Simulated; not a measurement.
The numbers below are computed, except where a source is named.
Md XI, configuration [Rn] 5f5.

Level of theory: scalar-relativistic Kohn-Sham, exchange-only LDA, spin-polarised, spherical densities, point nucleus; open shells are filled with parallel spins first (spin-orbit coupling, left out, can overturn this in heavy ions) (a radial shooting solver on a logarithmic mesh with Libxc functionals).

Energy parts (hartree):
part                   energy
total             -35598.4773
kinetic            44027.6269
electron-nucleus  -91531.6900
Hartree            12431.8217
exchange            -526.2359

Orbitals (lengths in bohr, moments of r in powers of bohr; <r^-3> diverges for s and p1/2; r(90%) holds 90 % of the orbital's charge):
| orbital | occ. | eigenvalue (hartree) | <1/r> | r(90%) | <r^-3> |
|---|---|---|---|---|---|
| 1s up | 1 | -5393.714 | 148.0 | 0.0221 | - |
| 1s down | 1 | -5393.714 | 148.0 | 0.0221 | - |
| 2s up | 1 | -1052.093 | 34.88 | 0.0776 | - |
| 2s down | 1 | -1052.091 | 34.88 | 0.0776 | - |
| 2p up | 3 | -840.7491 | 27.26 | 0.0780 | 71510 |
| 2p down | 3 | -840.7465 | 27.26 | 0.0780 | 71510 |
| 3s up | 1 | -278.4451 | 12.69 | 0.188 | - |
| 3s down | 1 | -278.4063 | 12.69 | 0.188 | - |
| 3p up | 3 | -221.0995 | 10.60 | 0.202 | 18010 |
| 3p down | 3 | -221.0585 | 10.60 | 0.202 | 18010 |
| 3d up | 5 | -178.8908 | 9.710 | 0.190 | 1815 |
| 3d down | 5 | -178.8571 | 9.710 | 0.190 | 1816 |
| 4s up | 1 | -79.64053 | 5.565 | 0.392 | - |
| 4s down | 1 | -79.61185 | 5.564 | 0.392 | - |
| 4p up | 3 | -61.00087 | 4.740 | 0.433 | 4981 |
| 4p down | 3 | -60.97382 | 4.740 | 0.433 | 4980 |
| 4d up | 5 | -44.92927 | 4.274 | 0.457 | 466.1 |
| 4d down | 5 | -44.89909 | 4.275 | 0.457 | 466.2 |
| 4f up | 7 | -28.79434 | 3.938 | 0.458 | 108.0 |
| 4f down | 7 | -28.75289 | 3.939 | 0.458 | 108.0 |
| 5s up | 1 | -23.63588 | 2.597 | 0.776 | - |
| 5s down | 1 | -23.51127 | 2.604 | 0.775 | - |
| 5p up | 3 | -17.55912 | 2.206 | 0.884 | 1337 |
| 5p down | 3 | -17.40865 | 2.212 | 0.883 | 1345 |
| 5d up | 5 | -11.90009 | 1.886 | 1.02 | 109.3 |
| 5d down | 5 | -11.73568 | 1.890 | 1.02 | 109.9 |
| 5f up | 5 | -6.52006 | 1.492 | 1.29 | 17.83 |
| 5f down | 0 | -6.35902 | 1.487 | 1.30 | 17.74 |
| 6s up | 1 | -8.16641 | 1.230 | 1.54 | - |
| 6s down | 1 | -8.04019 | 1.219 | 1.55 | - |
| 6p up | 3 | -6.33252 | 1.030 | 1.79 | 328.7 |
| 6p down | 3 | -6.24057 | 1.019 | 1.81 | 319.1 |

The highest occupied level is 6p down at -169.81 eV. The configuration is held as typed, so some empty levels lie below it. The density falls to 0.001 e/bohr^3 at r = 2.62 bohr. For comparison, the ionisation energy in NIST's Atomic Spectra Database is 187 eV (theoretical). In exact Kohn-Sham theory the highest level is minus the ionisation energy, but local and semilocal functionals leave it too shallow, through self-interaction and a potential that decays too fast; potentials with the right tail come closer.

Run time: the run behind this took 0.32 s (wall time) on one thread (processor not recorded).
